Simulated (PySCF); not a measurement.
All values below come from PBE-D3(BJ)/def2-TZVP // PBE-D3(BJ)/def2-SVP run with PySCF. All species are isolated molecules in the gas phase. One relaxed conformer stands for a flexible species; it need not be the lowest. Excitations are Tamm–Dancoff values on a coarser integration grid. The basis has no diffuse functions, so Rydberg states are missing or too high.

Reference species (SMILES): `Bc1cc(B)c2ncccc2c1` (neutral, multiplicity 1).

- S1–T1 gap (TDA) = 0.10 eV
- HOMO–LUMO gap = 2.50 eV

Changed species: `c1cc2c(B)ccc(B)c2nc1`.

**Question.** Predict the effect on the S1–T1 gap (TDA) and HOMO–LUMO gap.

**Answer.** the S1–T1 gap (TDA) is nearly the same; the HOMO–LUMO gap drops by 0.40 eV, to 2.10 eV.
